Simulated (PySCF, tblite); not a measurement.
Isomers of C6H16N2Si, one GFN2-xTB conformer each. Single-point energies are computed at PBE0/pcSseg-1 (PySCF, gas phase, no added dispersion term), electronic only.

Problem. Rank them by PBE0/pcSseg-1 energy, lowest first (kcal/mol).
A. `[CH3:1]/[CH:2]=[N:3]\[Si:4]([CH3:5])([CH3:6])[N:7]([CH3:8])[CH3:9]` with C2–N3–Si4–C5 -78°, N3–Si4–N7–C8 -166°
B. `[CH3:1][N:2]([CH3:3])[CH2:4]/[CH:5]=[N:6]\[SiH:7]([CH3:8])[CH3:9]` with C1–N2–C4–C5 -167°, N2–C4–C5–N6 -147°, C5–N6–Si7–C8 -115°
C. `[CH3:1]/[N:2]=[CH:3]\[C@@:4]([CH3:5])([NH:6][CH3:7])[SiH2:8][CH3:9]` with N2–C3–C4–C5 40°, C3–C4–N6–C7 -67°, C3–C4–Si8–C9 -53°
D. `[CH3:1]/[CH:2]=[N:3]/[Si@H:4]([CH3:5])[CH2:6][N:7]([CH3:8])[CH3:9]` with C2–N3–Si4–C5 5°, N3–Si4–C6–N7 -146°, Si4–C6–N7–C8 -58°

Solution. A (0.0), B (22.8), D (28.9), C (47.5).

As drawn, the highest has an N–H bond, which the lowest lacks. GFN2-xTB itself gives, in the same order: 0.0, 11.2, 13.4, 28.7. Both levels put the same isomer lowest; measured from each level's own lowest isomer, the values differ by up to 18.8 kcal/mol (C/N=C\[C@@](C)(NC)[SiH2]C: 28.7 against 47.5).

Problem. Which frontier levels, dipoles and rotational constants go with these structures?

Solution. 
| SMILES | HOMO (eV, PBE0/pcSseg-1) | LUMO (eV) | dipole (D) | A, B, C (MHz) |
| --- | --- | --- | --- | --- |
| C/C=N\[Si](C)(C)N(C)C | -6.09 | -0.33 | 1.80 | 1477, 1143, 928.8 |
| CN(C)C/C=N\[SiH](C)C | -6.45 | -0.47 | 1.82 | 2809, 558.6, 513.5 |
| C/C=N/[Si@H](C)CN(C)C | -5.61 | -0.27 | 1.74 | 2405, 661.7, 564.6 |
| C/N=C\[C@@](C)(NC)[SiH2]C | -6.52 | -0.12 | 2.35 | 1331, 1213, 868.8 |

Problem. What happens when harmonic zero-point energies from GFN2-xTB frequencies are added?

Solution. 
| SMILES | ZPE (kcal/mol) | electronic (kcal/mol) | with ZPE (kcal/mol) |
| --- | --- | --- | --- |
| C/C=N\[Si](C)(C)N(C)C | 133.6 | 0.0 | 0.0 |
| CN(C)C/C=N\[SiH](C)C | 132.3 | 22.8 | 21.5 |
| C/C=N/[Si@H](C)CN(C)C | 132.4 | 28.9 | 27.7 |
| C/N=C\[C@@](C)(NC)[SiH2]C | 131.6 | 47.5 | 45.6 |

The zero-point energies span 2.0 kcal/mol. The order is unchanged.

Wall-clock times with 25 atoms in the input: PBE0/pcSseg-1 NMR shielding in PySCF (4 runs), 62 to 79 s each. They ran on one thread of Arm Neoverse V1. The hosts were shared with other jobs.
